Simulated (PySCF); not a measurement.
Metal–ligand bonds in Cd(OH)1–Y. Gas-phase values, no solvent. One relaxed conformer stands for each flexible species; it need not be the lowest. Multiplicities are imposed; where one is given, others were not computed. Strings in code marks are SMILES.

The HOMO from two functionals at the same geometries (TPSS-D3(BJ)/def2-SVP), both in PySCF: PBE-D3(BJ)/def2-TZVP and B3LYP-D3(BJ)/def2-TZVP. B3LYP has the VWN-RPA correlation part, as in Gaussian. 

```json
[
 {"species": "Y = Br", "PBE-D3(BJ)/def2-TZVP (eV)": "-6.69"},
 {"species": "Y = OH ([Cd(OH)2])", "PBE-D3(BJ)/def2-TZVP (eV)": "-6.45"},
 {"species": "Y = NH2 ([Cd(OH)(NH2)])", "PBE-D3(BJ)/def2-TZVP (eV)": "-5.86"},
 {"species": "Y = N(CH3)2", "PBE-D3(BJ)/def2-TZVP (eV)": "-4.59"}
]
```

Problem. What does B3LYP-D3(BJ)/def2-TZVP give for each?

Solution. 
- Y = Br: -7.92
- Y = OH ([Cd(OH)2]): -7.84
- Y = NH2 ([Cd(OH)(NH2)]): -6.97
- Y = N(CH3)2: -5.63
Over these rows, drawn at random from the members with no instability flagged (it was tested for open shells, ions and some series alone), PBE minus B3LYP-D3(BJ): mean +1.19 eV, from +1.05 eV to +1.39 eV.
